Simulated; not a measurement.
Initial-state core-level shifts of the rutherfordium ion Rf3+ when its valence configuration changes from [Rn] 5f14 7s1. All-electron calculation, scalar-relativistic Kohn-Sham, r2SCAN, spin-polarised, spherical densities, finite nucleus; open shells are filled with parallel spins first (spin-orbit coupling, left out, can overturn this in heavy ions); meta-GGA in the generalised Kohn-Sham scheme; Fermi nuclear charge, rms radius 5.95 fm (estimated from 0.836 A^(1/3) + 0.57 fm). Program: a radial shooting solver on a logarithmic mesh with Libxc functionals. Shifts are changes of the shell-averaged eigenvalues in eV (positive: less bound); the change of the density at the nucleus, which sets a Mossbauer isomer shift, is in e/bohr^3, on a base of 1.95e+07.

| valence | 3s | 4p | 4f | 6p | density at nucleus |
|---|---|---|---|---|---|
| 5f12 7s1 7p2 | -23.884 | -23.620 | -23.706 | -13.754 | +856 |
| 5f14 7p1 | -1.816 | -1.816 | -1.816 | -1.719 | -821 |
| 5f14 6d0.5 7s0.5 | +1.043 | +1.038 | +1.036 | +0.922 | -427 |
| 5f14 6d1 | +2.111 | +2.102 | +2.098 | +1.875 | -857 |
| 5f13 6d1 7s1 | -7.722 | -7.630 | -7.675 | -3.383 | +376 |
| 5f14 6d0.5 7p0.5 | +0.123 | +0.118 | +0.116 | +0.048 | -842 |
| 5f13.5 6d0.5 7s1 | -3.839 | -3.797 | -3.819 | -1.716 | +184 |
| 5f13 7s2 | -10.116 | -10.007 | -10.047 | -5.402 | +1332 |
| 5f13.5 7s1 7p0.5 | -5.830 | -5.782 | -5.801 | -3.505 | +183 |

Time and hardware: 10 timed runs behind this took 0.29 to 0.32 s of wall time each (median 0.3 s), on one thread of Arm Neoverse V2. The hosts were shared with other jobs.
